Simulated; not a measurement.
Born–Oppenheimer molecular dynamics of CH$_{5}$AlBF$_{2}$NSi (12 atoms, charge 0, multiplicity 1). It starts from a relaxed structure.

Level of theory: UKS PBE-D4/STO-3G.

| Item | Value |
| --- | --- |
| ensemble | NVT, Nosé–Hoover chain |
| time step | 0.5 fs |
| steps asked | 97 |
| set temperature | 700 K |
| thermostat | time constant 100 fs, chain length 3 (defaults) |
| seed | 967485 |

First frame:

```xyz
12
Properties=species:S:1:pos:R:3
C -2.034 0.913 -0.650
Si -1.015 0.263 0.826
F -1.326 1.265 2.118
F -1.695 -1.183 1.294
Al 1.259 0.100 0.320
B 3.050 -0.366 -0.162
N 2.116 -1.417 -0.107
H -3.095 1.049 -0.382
H -1.652 1.886 -1.002
H -1.993 0.213 -1.502
H 4.198 -0.325 -0.419
H 2.265 -2.453 -0.297
```

Problem. What does the run give?

Solution. The run went to its last step.

```yaml
steps_done: 97
time_covered: 48.5 fs
mean_temperature_over_the_second_half: 379 K
spread_of_the_potential_energy_over_the_second_half: 5.0 meV per atom
mean_potential_energy_of_the_second_half_above_the_start: 36.6 meV per atom
```

The conserved energy stayed within 0.092 meV per atom of its start (net change 0.04 meV per atom), so the integration is sound. The mean temperature of the second half is 46 % below the set value. A run of 0.049 ps of so small a system gives no equilibrium averages. Limits of this set-up: minimal basis.

Problem. What happens to the structure?

Solution. The same pairs are bonded in the first frame and the last. Pairs count as bonded within 1.25 times the sum of covalent radii (0.12 Å more for H–H). Another seed would give other details.

Problem. How do temperature and energy run in time?

Solution. 
```csv
time (fs),T (K),potential energy less start (eV),conserved less start (meV/atom)
0.0,700,0.000,0.00
2.0,640,0.077,0.03
4.0,514,0.241,0.07
6.0,420,0.364,0.09
8.0,402,0.386,0.07
10.0,422,0.361,0.05
12.0,433,0.348,0.05
14.0,430,0.352,0.06
16.0,449,0.329,0.07
18.0,504,0.258,0.05
20.0,559,0.189,0.04
22.0,568,0.180,0.02
24.0,493,0.278,0.04
26.0,377,0.431,0.07
28.0,294,0.540,0.09
30.0,280,0.559,0.09
32.0,333,0.491,0.06
34.0,393,0.416,0.04
36.0,423,0.380,0.05
38.0,432,0.372,0.04
40.0,415,0.397,0.06
42.0,403,0.416,0.06
44.0,399,0.424,0.05
46.0,390,0.440,0.05
48.0,377,0.460,0.04
```

The run took 9.5 min on 1 thread of Intel(R) Xeon(R) Platinum 8259CL CPU @ 2.50GHz (Skylake/Cascade Lake), on a shared host, peak memory 0.15 GiB.
